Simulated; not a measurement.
Lv96+, configuration [Ar] 4s2 (not the ground configuration). Calculated with a radial shooting solver on a logarithmic mesh with Libxc functionals: scalar-relativistic Kohn-Sham, r2SCAN, spin-unpolarised, spherical densities, finite nucleus; meta-GGA in the generalised Kohn-Sham scheme; Fermi nuclear charge, rms radius 6.12 fm (estimated from 0.836 A^(1/3) + 0.57 fm).

Normalised radial functions P(r) = r R(r), r in bohr:

r               4p
0.0006898   0.0220
0.0008699   0.0311
0.001097    0.0439
0.001384    0.0618
0.001745    0.0869
0.0022      0.1218
0.002775    0.1697
0.0035      0.2349
0.004413    0.3220
0.005521    0.4313
0.006963    0.5736
0.008781    0.7446
0.01107     0.9351
0.01397     1.1212
0.01761     1.2573
0.02221     1.2734
0.02801     1.0815
0.03533     0.6074
0.04455    -0.1470
0.05618    -1.0213
0.07085    -1.6502
0.08936    -1.5666
0.1127     -0.5231
0.1421      1.1226
0.1792      2.4228
0.226       2.5520
0.285       1.6627
0.3595      0.6667
0.4533      0.1534
0.5717      0.0182

4p (empty): eigenvalue -9202.9 eV, 2 radial nodes at r = 0.0428, 0.122 bohr, <r> = 0.203 bohr, 90 % of the charge inside 0.290 bohr.

The run behind this took 0.06 s of wall time on one thread (processor not recorded).
